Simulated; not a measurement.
The rutherfordium ion Rf9+, 95 electrons, occupied as [Rn] 5f9 (the NIST ground configuration). Calculated with a radial shooting solver on a logarithmic mesh with Libxc functionals: Dirac Kohn-Sham, PBE, spin-unpolarised, spherical densities, point nucleus; open shells fill j = l - 1/2 first.

Spin-orbit splittings of the eigenvalues, e(l+1/2) - e(l-1/2), with zeta = 2 splitting/(2l+1) and mean radii in bohr:

shell,occ.,splitting (eV),zeta (eV),<r> j=l-1/2,<r> j=l+1/2
2p,6,7210,4807,0.03659,0.04864
3p,6,1714,1143,0.1130,0.1344
3d,10,317.3,126.9,0.1151,0.1211
4p,6,473.9,315.9,0.2574,0.2976
4d,10,81.74,32.69,0.2902,0.3014
4f,14,23.25,6.643,0.2824,0.2876
5p,6,128.6,85.72,0.5366,0.6171
5d,10,19.19,7.678,0.6620,0.6871
5f,9,3.693,1.055,0.8258,0.8415
6p,6,28.68,19.12,1.139,1.308
6d,0,3.584,1.434,1.531,1.580

The run behind this needed 0.28 s of wall time on one thread (processor not recorded).
